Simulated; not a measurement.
Results of a calculation; reference values are marked as such.
These are the eigenvalues of the occupied orbitals of an atom or ion with whole-number occupations (eV). Code: a radial shooting solver on a logarithmic mesh with Libxc functionals. Model: scalar-relativistic Kohn-Sham, r2SCAN, spin-unpolarised, spherical densities, finite nucleus; meta-GGA in the generalised Kohn-Sham scheme; Fermi nuclear charge, rms radius of each element as measured or else 0.836 A^(1/3) + 0.57 fm.

1s: -217488.6
2s: -45368.71
2p: -32884.58
3s: -12326.16
3p: -9011.536
3d: -7184.357
4s: -3623.431
4p: -2552.022
4d: -1855.753
4f: -1235.118
5s: -993.4981
5p: -635.3278
5d: -376.4819
6s: -208.6603
5f: -142.2128
6p: -105.2777
6d: -32.0579
7s: -25.3311
7p: -6.3860

Which element is it, and in what charge state? The configuration may be excited.

Answer. Z = 117, tennessine, charge 0: Ts in [Rn] 5f14 6d10 7s2 7p5. The list shows which subshells hold electrons but not how many an open one holds; the 1s level, -7992.6 hartree, gives Z - s = 126.4 by -(Z - s)^2/2, which with screening and relativity narrows Z to a few neighbours, and the depths of the outer levels then fix element, charge and occupations together.

Run time: the run behind this took 0.18 s on one thread (processor not recorded).
